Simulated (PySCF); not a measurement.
Ranking problems on computed properties.

Species are written as SMILES; each is one conformer at its optimised geometry, gas phase, non-relativistic unless stated; the electronic structure was computed with PySCF and density fitting.

The conformers computed, where there is a choice (atom-mapped SMILES and torsion angles):
- `[CH3:1][CH2:2][CH2:3][C@@H:4]1[CH2:5][C@@:6]1([SiH3:7])[CH:8]=[O:9]`: C1–C2–C3–C4 62°, C2–C3–C4–C5 145°, C5–C6–C8–O9 -146°
- `[CH:1]#[C:2][C@H:3]([SiH3:4])[S:5][SiH2:6][O:7][SiH3:8]`: C2–C3–S5–Si6 -73°, C3–S5–Si6–O7 -47°, S5–Si6–O7–Si8 -28°
- `[CH:1]#[C:2][SiH2:3]/[CH:4]=[CH:5]\[Si@@H:6]([Cl:7])[CH2:8][CH:9]=[CH2:10]`: C2–Si3–C4–C5 57°, C4–C5–Si6–Cl7 152°, C5–Si6–C8–C9 -176°, Si6–C8–C9–C10 -100°
- `[CH2:1]=[CH:2][CH2:3][C:4]#[C:5][C@@H:6]1[SiH2:7][C@@H:8]1[SiH2:9][Cl:10]`: C1–C2–C3–C4 -124°, Si7–C8–Si9–Cl10 91°
- `[F:1][C@H:2]([SiH3:3])[CH2:4][CH2:5][CH:6]([SiH3:7])[SiH3:8]`: F1–C2–C4–C5 -63°, C2–C4–C5–C6 177°, C4–C5–C6–Si7 -64°
- `[CH3:1][SiH2:2][CH2:3][C@@H:4]([CH2:5][F:6])[SiH2:7][CH3:8]`: C1–Si2–C3–C4 168°, Si2–C3–C4–C5 70°, C3–C4–C5–F6 66°, C3–C4–Si7–C8 -51°
- `[CH2:1]=[C:2]([CH3:3])[C:4]#[C:5][C@@H:6]1[SiH2:7][C@H:8]1[SiH2:9][Cl:10]`: Si7–C8–Si9–Cl10 -93°
- `[CH3:1][CH:2]([CH3:3])[CH2:4][SiH2:5][SiH2:6][SiH2:7][F:8]`: C1–C2–C4–Si5 70°, C2–C4–Si5–Si6 179°, C4–Si5–Si6–Si7 53°, Si5–Si6–Si7–F8 -22°
- `[CH3:1][CH2:2][O:3][CH2:4]/[C:5]([CH3:6])=[C:7]1\[CH2:8][SiH2:9]1`: C1–C2–O3–C4 177°, C2–O3–C4–C5 -69°, O3–C4–C5–C6 -61°
- `[OH:1][SiH2:2][c:3]1[cH:4][cH:5][o:6][cH:7]1`: O1–Si2–C3–C4 -172°, H–O1–Si2–C3 57°
- `[CH:1]#[C:2][Si@@H:3]([C:4]#[C:5][SiH2:6][Cl:7])[CH:8]([CH3:9])[CH3:10]`: C2–Si3–C8–C9 -57°

The conformers of `CC#C[C@H]1[SiH2][SiH2]CC=C1Cl` and `C=CC1=C[SiH2]C/C(=C/Cl)[SiH2]1` aren't listed.

**Question.** Rank by dipole moment, lowest first (PBE0/pcSseg-1 at GFN2-xTB geometries).
A. `C#C[C@H]([SiH3])S[SiH2]O[SiH3]`
B. `C#C[SiH2]/C=C\[Si@@H](Cl)CC=C`
C. `CCC[C@@H]1C[C@@]1([SiH3])C=O`
D. `C=CCC#C[C@@H]1[SiH2][C@@H]1[SiH2]Cl`

**Answer.** A (1.36 D), B (1.82 D), D (2.11 D), C (3.36 D).

**Question.** Give the two extremes of that set in atomic units.

**Answer.** `C#C[C@H]([SiH3])S[SiH2]O[SiH3]`: 0.53 au; `CCC[C@@H]1C[C@@]1([SiH3])C=O`: 1.32 au.

**Question.** Rank by HOMO energy, highest first (PBE0/pcSseg-1 at GFN2-xTB geometries).
A. `C[SiH2]C[C@@H](CF)[SiH2]C`
B. `C=CCC#C[C@@H]1[SiH2][C@@H]1[SiH2]Cl`
C. `[SiH3]C([SiH3])CC[C@H](F)[SiH3]`
D. `CC(C#C[C@@H]1[SiH2][C@H]1[SiH2]Cl)=C`
E. `CC#C[C@H]1[SiH2][SiH2]CC=C1Cl`

**Answer.** D (-6.23 eV), B (-6.59 eV), E (-6.71 eV), A (-7.70 eV), C (-8.19 eV).

**Question.** Rank by HOMO–LUMO gap, lowest first (PBE0/pcSseg-1 at GFN2-xTB geometries).
A. `C#C[C@H]([SiH3])S[SiH2]O[SiH3]`
B. `CC(C)C[SiH2][SiH2][SiH2]F`
C. `CCOC/C(C)=C1\C[SiH2]1`
D. `CCC[C@@H]1C[C@@]1([SiH3])C=O`
E. `F[C@H]([SiH3])CCC([SiH3])[SiH3]`
F. `C[SiH2]C[C@@H](CF)[SiH2]C`
G. `C=CC1=C[SiH2]C/C(=C/Cl)[SiH2]1`

**Answer.** G (5.50 eV), C (6.58 eV), A (6.72 eV), D (6.83 eV), B (7.10 eV), F (8.55 eV), E (8.66 eV).

**Question.** Rank by smallest rotational constant, lowest first (GFN2-xTB).
A. `[CH2]C#Cc1ccccn1` [radical]
B. `O[SiH2]c1ccoc1`
C. `CCC[C@@H]1C[C@@]1([SiH3])C=O`
D. `C#C[Si@@H](C#C[SiH2]Cl)C(C)C`
E. `C#C[SiH2]/C=C\[Si@@H](Cl)CC=C`
F. `F[C@H]([SiH3])CCC([SiH3])[SiH3]`
G. `C#C[C@H]([SiH3])S[SiH2]O[SiH3]`

**Answer.** D (0.310 GHz), E (0.397 GHz), F (0.452 GHz), G (0.567 GHz), A (0.780 GHz), C (0.877 GHz), B (1.115 GHz).

**Question.** By how much do the two ends of that ranking differ?

**Answer.** By 0.805 GHz, between `O[SiH2]c1ccoc1` and `C#C[Si@@H](C#C[SiH2]Cl)C(C)C`.

Run times: 14 timed runs behind this (inputs of 13 to 23 atoms) took 45 s to 4 min of wall time each (median 1.8 min), on one thread of various Arm Neoverse and Intel Xeon processors. The hosts were shared, so the times are rough.
